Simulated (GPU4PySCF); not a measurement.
A structure optimised at r2SCAN-D4/def2-TZVP, used in a GPU4PySCF frequency run:

```
Si
O 1 1.6337
C 2 1.4293 1 122.85
H 3 1.0962 2 109.11 1 68.36
H 3 1.0983 4 107.57 2 119.01
C 3 1.5112 4 110.83 5 121.05
H 6 1.0919 3 110.36 4 60.75
H 6 1.0921 7 108.29 3 -121.20
H 6 1.0928 7 108.57 8 -117.68
O 1 1.6343 2 107.85 3 -54.29
C 10 1.4262 1 124.69 2 165.97
H 11 1.0962 10 109.49 1 -54.12
H 11 1.0989 12 107.71 10 -119.14
C 11 1.5114 12 110.85 13 -120.68
H 14 1.0919 11 110.50 12 179.94
H 14 1.0919 15 108.34 11 -121.00
H 14 1.0928 15 108.61 16 -117.76
O 1 1.6453 2 111.71 3 60.93
C 18 1.4253 1 123.09 2 62.57
H 19 1.0984 18 109.56 1 71.05
H 19 1.0988 20 107.51 18 119.45
C 19 1.5117 20 110.30 21 120.46
H 22 1.0919 19 110.44 20 -179.14
H 22 1.0919 23 108.30 19 120.93
H 22 1.0928 23 108.61 24 117.76
C 1 1.8494 2 106.66 3 -176.75
H 26 1.0923 1 110.61 2 59.57
H 26 1.0930 27 107.68 1 121.73
H 26 1.0931 27 108.16 28 116.29
```

### Question
Write its SMILES and formula.

### Answer
CCO[Si](C)(OCC)OCC, C7H18O3Si

### Question
What are its rotational constants (standard atomic weights)?

### Answer
0.83212, 0.68080, 0.50418 GHz
